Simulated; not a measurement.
I3+, configuration [Kr] 4d10 5s2 5p2 (the NIST ground configuration).

Calculated with a radial shooting solver on a logarithmic mesh with Libxc functionals: Dirac Kohn-Sham, BLYP, spin-unpolarised, spherical densities, finite nucleus; open shells are shared between the two j in proportion to 2j + 1; Fermi nuclear charge, rms radius 4.75 fm.

Energy parts (hartree):
part                        energy
total                  -7117.25677
kinetic                 7543.89358
electron-nucleus      -17237.52723
Hartree                 2757.66280
exchange-correlation    -181.28592

Orbitals (lengths in bohr, moments of r in powers of bohr; r(90%) holds 90 % of the orbital's charge):
orbital      occ.  eigenvalue (hartree)  r(90%)
1s1/2           2             -1212.574  0.0490
2s1/2           2             -188.2962   0.181
2p1/2           2             -176.7648   0.162
2p3/2           4             -165.7811   0.169
3s1/2           2             -38.94486   0.462
3p1/2           2             -34.17458   0.457
3p3/2           4             -32.10801   0.474
3d3/2           4             -23.69575   0.450
3d5/2           6             -23.26108   0.455
4s1/2           2              -7.80439    1.07
4p1/2           2              -6.13864    1.13
4p3/2           4              -5.73440    1.17
4d3/2           4              -3.05389    1.39
4d5/2           6              -2.99025    1.40
5s1/2           2              -1.70400    2.63
5p1/2    0.666667              -1.29432    3.00
5p3/2     1.33333              -1.24088    3.10

The highest occupied level is 5p3/2 at -33.766 eV. Summed over all electrons, <r^2> = 34.92 bohr^2, which gives a Langevin (diamagnetic) susceptibility term of -27.7 x 10^-6 cm^3/mol. The density falls to 0.001 e/bohr^3 at r = 3.66 bohr.

Timing: the run behind this took 0.17 s of wall time on one thread (processor not recorded).
